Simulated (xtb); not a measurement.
xtb input (GFN2-xTB):

```bash
xtb mol.xyz --gfn 2 --sp --chrg 1 --uhf 0
```
mol.xyz:
```
1

In     0.00000000     0.00000000     0.00000000
```

Output:

```
           -------------------------------------------------
          |                Calculation Setup                |
           -------------------------------------------------

           -------------------------------------------------
          |                 G F N 2 - x T B                 |
           -------------------------------------------------

        Reference                      10.1021/acs.jctc.8b01176
      * Hamiltonian:
        H0-scaling (s, p, d)           1.850000    2.230000    2.230000
        zeta-weighting                 0.500000
      * Dispersion:
        s8                             2.700000
        a1                             0.520000
        a2                             5.000000
        s9                             5.000000
      * Repulsion:
        kExp                           1.500000    1.000000
        rExp                           1.000000
      * Coulomb:
        alpha                          2.000000
        third order                    shell-resolved
        anisotropic                    true
        a3                             3.000000
        a5                             4.000000
        cn-shift                       1.200000
        cn-exp                         4.000000
        max-rad                        5.000000

          ...................................................
          :                      SETUP                      :
          :.................................................:
          :  # basis functions                  10          :
          :  # atomic orbitals                   9          :
          :  # shells                            3          :
          :  # electrons                         2          :
          :  max. iterations                   250          :
          :  Hamiltonian                  GFN2-xTB          :
          :  restarted?                      false          :
          :  GBSA solvation                  false          :
          :  PC potential                    false          :
          :  electronic temp.          300.0000000     K    :
          :  accuracy                    1.0000000          :
          :  -> integral cutoff          0.2500000E+02      :
          :  -> integral neglect         0.1000000E-07      :
          :  -> SCF convergence          0.1000000E-05 Eh   :
          :  -> wf. convergence          0.1000000E-03 e    :
          :  Broyden damping             0.4000000          :
          :  net charge                          1          :
          :  unpaired electrons                  0          :
          ...................................................

 iter      E             dE          RMSdq      gap      omega  full diag
   1     -0.8313997 -0.831400E+00  0.943E+00   14.23      14.2  T
   2     -0.8313997  0.000000E+00  0.754E+00   13.13      13.1  T
   3     -0.8313997  0.000000E+00  0.581E+00   12.19      12.2  T
   4     -0.8313997  0.000000E+00  0.465E+00   11.61      11.6  T
   5     -0.8313997  0.000000E+00  0.372E+00   11.17      11.2  T
   6     -0.8313997  0.000000E+00  0.297E+00   10.84      10.8  T
   7     -0.8313997  0.000000E+00  0.238E+00   10.58      10.6  T
   8     -0.8313997  0.000000E+00  0.190E+00   10.38      10.4  T
   9     -0.8313997  0.000000E+00  0.152E+00   10.22      10.2  T
  10     -0.8313997  0.000000E+00  0.122E+00   10.10      10.1  T
  11     -0.8313997  0.000000E+00  0.974E-01   10.00      10.0  T
  12     -0.8313997  0.000000E+00  0.779E-01    9.93       9.9  T
  13     -0.8313997  0.000000E+00  0.624E-01    9.87       9.9  T
  14     -0.8313997  0.000000E+00  0.499E-01    9.82       9.8  T
  15     -0.8313997  0.000000E+00  0.399E-01    9.78       9.8  T
  16     -0.8313997  0.000000E+00  0.319E-01    9.75       9.8  T
  17     -0.8313997  0.000000E+00  0.255E-01    9.73       9.7  T
  18     -0.8313997  0.000000E+00  0.204E-01    9.71       9.7  T
  19     -0.8313997  0.000000E+00  0.163E-01    9.70       9.7  T
  20     -0.8313997  0.000000E+00  0.131E-01    9.68       9.7  T
  21     -0.8313997  0.000000E+00  0.105E-01    9.67       9.7  T
  22     -0.8313997  0.000000E+00  0.837E-02    9.67       9.7  T
  23     -0.8313997  0.000000E+00  0.670E-02    9.66       9.7  T
  24     -0.8313997  0.000000E+00  0.536E-02    9.65       9.7  T
  25     -0.8313997  0.000000E+00  0.429E-02    9.65       9.7  T
  26     -0.8313997  0.000000E+00  0.343E-02    9.65       9.6  T
  27     -0.8313997  0.000000E+00  0.274E-02    9.65       9.6  T
  28     -0.8313997  0.000000E+00  0.219E-02    9.64       9.6  T
  29     -0.8313997  0.000000E+00  0.176E-02    9.64       9.6  T
  30     -0.8313997  0.000000E+00  0.140E-02    9.64       9.6  T
  31     -0.8313997  0.000000E+00  0.112E-02    9.64       9.6  T
  32     -0.8313997  0.000000E+00  0.899E-03    9.64       9.6  T
  33     -0.8313997  0.000000E+00  0.719E-03    9.64       9.6  T
  34     -0.8313997  0.000000E+00  0.575E-03    9.64       9.6  T
  35     -0.8313997  0.000000E+00  0.460E-03    9.64       9.6  T
  36     -0.8313997  0.000000E+00  0.368E-03    9.64       9.6  T
  37     -0.8313997  0.000000E+00  0.294E-03    9.64       9.6  T
  38     -0.8313997  0.000000E+00  0.236E-03    9.64       9.6  T
  39     -0.8313997  0.000000E+00  0.188E-03    9.64       9.6  T
  40     -0.8313997  0.000000E+00  0.151E-03    9.64       9.6  T
  41     -0.8313997  0.000000E+00  0.121E-03    9.64       9.6  T
  42     -0.8313997  0.000000E+00  0.965E-04    9.64       9.6  T
  43     -0.8313997  0.000000E+00  0.772E-04    9.64       9.6  T

   *** convergence criteria satisfied after 43 iterations ***

         #    Occupation            Energy/Eh            Energy/eV
      -------------------------------------------------------------
         1        2.0000           -0.8055808             -21.9210 (HOMO)
         2                         -0.4514771             -12.2853 (LUMO)
         3                         -0.4514771             -12.2853
         4                         -0.4514771             -12.2853
         5                         -0.2912902              -7.9264
         6                         -0.2912902              -7.9264
       ...                                ...                  ...
         9                         -0.2912902              -7.9264
      -------------------------------------------------------------
                  HL-Gap            0.3541037 Eh            9.6357 eV
             Fermi-level           -0.6285290 Eh          -17.1031 eV

 SCC (total)                   0 d,  0 h,  0 min,  0.001 sec
 SCC setup                      ...        0 min,  0.000 sec (  5.667%)
 Dispersion                     ...        0 min,  0.000 sec (  1.213%)
 classical contributions        ...        0 min,  0.000 sec (  0.336%)
 integral evaluation            ...        0 min,  0.000 sec ( 14.410%)
 iterations                     ...        0 min,  0.001 sec ( 71.108%)
 molecular gradient             ...        0 min,  0.000 sec (  3.979%)
 printout                       ...        0 min,  0.000 sec (  2.861%)

         :::::::::::::::::::::::::::::::::::::::::::::::::::::
         ::                     SUMMARY                     ::
         :::::::::::::::::::::::::::::::::::::::::::::::::::::
         :: total energy              -0.831399679945 Eh    ::
         :: gradient norm              0.000000000000 Eh/a0 ::
         :: HOMO-LUMO gap              9.635651409171 eV    ::
         ::.................................................::
         :: SCC energy                -0.831399679945 Eh    ::
         :: -> isotropic ES            0.127089494791 Eh    ::
         :: -> anisotropic ES          0.000000000000 Eh    ::
         :: -> anisotropic XC          0.000000000000 Eh    ::
         :: -> dispersion              0.000000000000 Eh    ::
Note: The following floating-point exceptions are signalling: IEEE_DENORMAL
normal termination of xtb
         :: repulsion energy           0.000000000000 Eh    ::
         :: add. restraining           0.000000000000 Eh    ::
         :: total charge               1.000000000000 e     ::
         :::::::::::::::::::::::::::::::::::::::::::::::::::::

           -------------------------------------------------
          |                Property Printout                |
           -------------------------------------------------

    * Orbital Energies and Occupations

         #    Occupation            Energy/Eh            Energy/eV
      -------------------------------------------------------------
         1        2.0000           -0.8055808             -21.9210 (HOMO)
         2                         -0.4514771             -12.2853 (LUMO)
         3                         -0.4514771             -12.2853
         4                         -0.4514771             -12.2853
         5                         -0.2912902              -7.9264
         6                         -0.2912902              -7.9264
         7                         -0.2912902              -7.9264
         8                         -0.2912902              -7.9264
         9                         -0.2912902              -7.9264
      -------------------------------------------------------------
                  HL-Gap            0.3541037 Eh            9.6357 eV
             Fermi-level           -0.6285290 Eh          -17.1031 eV

     #   Z          covCN         q      C6AA      α(0)
     1  49 In       0.000     1.000   661.149    67.309

 Mol. C6AA /au·bohr⁶  :        661.149193
 Mol. C8AA /au·bohr⁸  :      97767.899763
 Mol. α(0) /au        :         67.308853

Wiberg/Mayer (AO) data.
largest (>0.10) Wiberg bond orders for each atom

 ---------------------------------------------------------------------------
     #   Z sym  total        # sym  WBO       # sym  WBO       # sym  WBO
 ---------------------------------------------------------------------------
     1  49 In   0.000
 ---------------------------------------------------------------------------

molecular dipole:
                 x           y           z       tot (Debye)
 q only:        0.000       0.000       0.000
   full:        0.000       0.000       0.000       0.000
molecular quadrupole (traceless):
                xx          xy          yy          xz          yz          zz
 q only:        0.000       0.000       0.000       0.000       0.000       0.000
  q+dip:        0.000       0.000       0.000       0.000       0.000       0.000
   full:        0.000       0.000       0.000       0.000       0.000       0.000

           -------------------------------------------------
          | TOTAL ENERGY               -0.831399679945 Eh   |
          | GRADIENT NORM               0.000000000000 Eh/α |
          | HOMO-LUMO GAP               9.635651409171 eV   |
           -------------------------------------------------

------------------------------------------------------------------------
------------------------------------------------------------------------
 total:
 SCF:
```
